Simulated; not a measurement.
Fm I, 100 electrons, occupied as [Rn] 5f12 7s2. All-electron calculation, scalar-relativistic Kohn-Sham, r2SCAN, spin-polarised, spherical densities, finite nucleus; open shells are filled with parallel spins first (spin-orbit coupling, left out, can overturn this in heavy ions); meta-GGA in the generalised Kohn-Sham scheme; Fermi nuclear charge, rms radius 5.89 fm (estimated from 0.836 A^(1/3) + 0.57 fm); hard spherical wall at 8 bohr. Program: a radial shooting solver on a logarithmic mesh with Libxc functionals.

Radial electron density D(r) = 4 pi r^2 rho(r):

r (bohr)  D(r) (e/bohr)    spin D(r)
0.002324          84.31   0.00000302
0.003149          107.9   0.00000174
0.004302          130.7  -0.00000326
0.005831          145.7   -0.0000162
0.007966          148.1   -0.0000466
0.0108            138.3    -0.000108
0.01475           129.0    -0.000225
0.01999           141.0    -0.000427
0.02709           177.0    -0.000763
0.03701           201.8     -0.00110
0.05016           180.6     0.000768
0.06852           160.1       0.0184
0.09287           189.8       0.0941
0.1259            182.5        0.291
0.1719            128.8        0.562
0.233             143.7        0.555
0.3184            121.2        0.108
0.4315            60.32        0.139
0.5848            51.94         1.32
0.7989            39.24         2.26
1.083             22.35         1.79
1.479             12.03        0.788
2.005             4.810        0.201
2.739             1.584       0.0282
3.712            0.7790     -0.00186
5.03             0.3228     -0.00538
6.872           0.03385    -0.000923

D(r) has 5 maxima, at r = 0.00718, 0.0373, 0.106, 0.257, 0.566 bohr, and minima at 0.0151, 0.0658, 0.183, 0.527 bohr, inside which lie 1.82, 10.68, 30.15, 63.67 electrons.

Time and hardware: the calculation behind this took 0.45 s (wall time) on one thread (processor not recorded).
